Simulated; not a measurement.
C3H3F3, SMILES F[C@H]1[C@H](F)[C@H]1F.

Geometry optimised at PBE0-D3(BJ)/def2-SVP. The structure was generated by enumeration; whether it is a known compound was not checked.

Two levels are set side by side: PBE/def2-SVPD and CAM-B3LYP/def2-SVPD. Energy differences of separate SCF runs at the same geometry; the states with an electron removed or added have multiplicity 2 and 2. Differences are taken from unrounded values.

| quantity | PBE |
|---|---|
| vertical ionisation energy (eV) | 10.59 |
| vertical singlet–triplet gap (eV) | 6.08 |

**Question.** These are the PBE values. What does CAM-B3LYP give? (An estimate is asked for; the answer gives what the named calculation found.)

**Answer.** 
```
quantity                           CAM-B3LYP  PBE minus CAM-B3LYP
---------------------------------  ---------  -------------------
vertical ionisation energy (eV)        11.35                -0.75
vertical singlet–triplet gap (eV)       7.07                -0.99
```
